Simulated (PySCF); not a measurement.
Species: In(PH3)Me3, C₃H₁₂InP.
Bonds: In1–P2, In1–C6, In1–C10, In1–C14. Hydrogens: H3, H4, H5 on P2; H7, H8, H9 on C6; H11, H12, H13 on C10; H15, H16, H17 on C14.

Level of theory: PBE0-D3(BJ)/def2-SVP geometry optimisation, gas phase, def2 core potentials past Kr (PySCF 2.14.0).

Question: How far are the bound atoms from In1?

Answer: 4 atoms: C10 2.183 Å, C6 2.184 Å, C14 2.184 Å, P2 2.889 Å. The nearest atom not counted as bound is H11, at 2.75 Å (others tie with it).

Question: List the angles at In1.

Answer: 
```csv
angle,degrees,distance of the outer atoms (Å)
C6–In1–C10,119.5,3.77
C10–In1–C14,119.3,3.77
C6–In1–C14,119.2,3.77
P2–In1–C10,95.1,3.77
P2–In1–C6,95.0,3.77
P2–In1–C14,93.9,3.74
```

Question: Describe the arrangement about In1 in numbers.

Answer: Angles from 93.9° to 119.5°; τ4 = (360° − α − β)/141° = 0.86 with α and β the two widest (0 for a square, 1 for a tetrahedron).

Question: What are the other bond lengths?

Answer: P2–H3, P2–H4, P2–H5 1.421 Å; C6–H7 and 8 like bonds 1.101 Å.

Point group: near C3v, missed by 0.14 Å at most; the miss may be what the optimiser left on a soft mode (C3 holds within 0.08 Å). Charge 0, singlet. Not checked by PBE0-D3(BJ)/def2-SVP frequencies.

Time: 2.7 min of wall time; peak memory 0.57 GiB. Hardware: Arm Neoverse V1, one thread (shared host). These figures are those of the optimisation.
